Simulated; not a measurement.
A set of 12 reactions (redistribution), with CCSD(T)/CBS values in kJ/mol:

| reaction | ΔE |
| --- | --- |
| `FBC[SiH3]` + `CC[Se]C` → `CC[Se]BF` + `CC[SiH3]` | -47.1 |
| `FBC[SiH3]` + `C=[CH][Ge]([F])([F])[F]` → `C=CBC[SiH3]` + `[F][Ge]([F])([F])[F]` | 88.7 |
| `C[S][Mg][Cl]` + `C[CH](C)[GeH3]` → `C[CH](C)[Mg][Cl]` + `C[S][GeH3]` | 90.2 |
| `C[Si](N)(F)BO` + `[F][AlH][PH2]` → `C[Si](N)(F)P` + `O[BH][AlH][F]` | 33.5 |
| `N[SiH](O)O` + `N[SiH2][O][SnH3]` → `N[SiH2]O[Si](N)(O)O` + `[SnH4]` | -100.4 |
| `COBCN` + `[OH][GaH][Br]` → `COBBr` + `N[CH2][GaH][OH]` | 78.8 |
| `O[SiH]([SiH3])[O][AlH2]` + `C[SiH](F)S` → `F[SiH]([AlH2])S` + `CO[SiH](O)[SiH3]` | 276.1 |
| `COB(C)F` + `CO[SiH2]N` → `COB(C)OC` + `N[SiH2]F` | -36.4 |
| `CC(C)[O][Sn][O]C(C)C` + `OB(F)F` → `CC(C)[O][Sn][F]` + `CC(C)OB(O)F` | -28.1 |
| `[CH3][Ge]([NH2])([OH])[F]` + `[F][Cd][Br]` → `[CH3][Ge]([OH])([F])[F]` + `[NH2][Cd][Br]` | -15.5 |
| `NC([TeH])[SiH2]F` + `C[CH](F)[AlH2]` → `C[CH]([AlH2])[SiH2]F` + `NC(F)[TeH]` | -48.9 |
| `B[SiH](Cl)Br` + `NCBCl` → `N[SiH](Cl)Br` + `BCBCl` | -192.0 |

Computed with an electronic-structure code on PBE0-D4/def2-TZVP structures; ΔE is electronic, products minus reactants. CCSD(T)/CBS is the MP2 limit (def2-TZVPP, def2-QZVPP) plus CCSD(T) − MP2 in def2-TZVPP, frozen cores. This one scheme is used for every species. DFT in def2-TZVPP. B3LYP here is the variant with VWN-RPA as its local correlation; programs differ in this. Elements past krypton have def2 core potentials. For Br, Cd, Ga, Ge, Mg, Se, Sn, Te outer-core shells are correlated without core-valence functions, which leaves a few kJ/mol of doubt a bond. Scalar relativity is left out up to krypton. Each species was taken in one conformer, which may not be the lowest. Close contacts that the SMILES don't draw, and that count in the energies: S···Al 2.53 Å in `F[SiH]([AlH2])S`; F···Al 2.07 Å in `C[CH]([AlH2])[SiH2]F`; Br···B 2.50 Å in `B[SiH](Cl)Br`.

**Question.** Give the mean, mean absolute and largest difference (level minus CCSD(T)/CBS, kJ/mol) for: r2SCAN-D4, PBE0-D4, B3LYP-D4, ωB97X-V, ωB97M-V, B2PLYP, PBE, r2SCAN, B3LYP, HF/def2-TZVPP, MP2/def2-TZVPP, SCS-MP2/def2-TZVPP, CCSD/def2-TZVPP, HF/def2-QZVPP. (Best estimate.)

**Answer.** The program gave:
```csv
level,mean,mean absolute,largest
r2SCAN-D4,-2.8,5.4,-12.9
PBE0-D4,-2.7,6.9,-26.3
B3LYP-D4,-1.3,4.2,-9.4
ωB97X-V,-1.7,4.4,-9.6
ωB97M-V,-2.2,4.4,-12.1
B2PLYP,-0.8,2.8,-8.3
PBE,-3.1,9.2,-40.8
r2SCAN,-2.7,5.4,-13.0
B3LYP,-0.6,4.7,-8.9
HF/def2-TZVPP,3.3,11.3,29.8
MP2/def2-TZVPP,-1.8,5.4,-17.5
SCS-MP2/def2-TZVPP,-1.0,4.4,-13.6
CCSD/def2-TZVPP,-0.8,3.5,-10.9
HF/def2-QZVPP,3.2,12.1,-30.9
```

The largest T1 diagnostic in the set is 0.016, for `CC(C)[O][Sn][F]` (customary mark 0.02).

CCSD(T)/CBS is a level of theory with its own doubt, and the functionals carry their triple-zeta basis error, so these figures describe this set and don't rank the functionals.

Wall times of runs on species here (3 to 23 atoms): PBE0-D4/def2-TZVPP single point (47 runs), 0.6 to 10 s each on 2 to 4 threads, plus one NVIDIA H100 GPU for 6 of the runs; r2SCAN-D4/def2-TZVPP single point (47 runs), 1.1 to 12 s each on 2 to 4 threads, plus one NVIDIA H100 GPU for 6 of the runs; B97M-V/def2-TZVPP single point (33 runs), 1.6 to 25 s each on 2 to 4 threads, plus one NVIDIA H100 GPU for one of the runs; CCSD(T)/def2-QZVPP single point (5 runs), 3.9 to 68 s each on 2 to 4 threads, plus one NVIDIA H100 GPU for 4 of the runs; PBE0-D4/def2-TZVP relaxation (47 runs), 2.6 s to 2.5 min each on 2 to 4 threads, plus one NVIDIA H100 GPU for 8 of the runs; PBE0-D4/def2-TZVP vibrational analysis (32 runs), 7 s to 12 min each on 2 to 4 threads. They ran on various AMD EPYC, Arm Neoverse and Intel Xeon processors (where recorded). Some hosts and some GPUs were shared, so the times are rough. The program was a development build.
